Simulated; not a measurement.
Species: Al9+. Configuration: [He] 2s1 3d1 (not the ground configuration).

Method: non-relativistic Kohn-Sham, PBE, spin-unpolarised, spherical densities, point nucleus; computed with a radial shooting solver on a logarithmic mesh with Libxc functionals.

Energy parts (eV):
| part | energy |
|---|---|
| total | -4970.970 |
| kinetic | 4968.627 |
| electron-nucleus | -10375.803 |
| Hartree | 689.714 |
| exchange-correlation | -253.507 |

Orbitals (lengths in bohr, moments of r in powers of bohr):
| orbital | occ. | eigenvalue (eV) | <r^4> |
|---|---|---|---|
| 1s | 2 | -1907.689 | 0.0009344 |
| 2s | 1 | -391.7039 | 0.1622 |
| 3d | 1 | -143.7612 | 2.335 |

The highest occupied level is 3d at -143.76 eV. Summed over all electrons, <r^2> = 1.545 bohr^2, which gives a Langevin (diamagnetic) susceptibility term of -1.22 x 10^-6 cm^3/mol. The electron density at the nucleus is 1395 e/bohr^3. Virial ratio -V/T = 2.00047. The density falls to 0.001 e/bohr^3 at r = 2.08 bohr.

Cost: the run behind this needed 0.03 s of wall time on one thread of Arm Neoverse V2. The host was shared with other jobs.
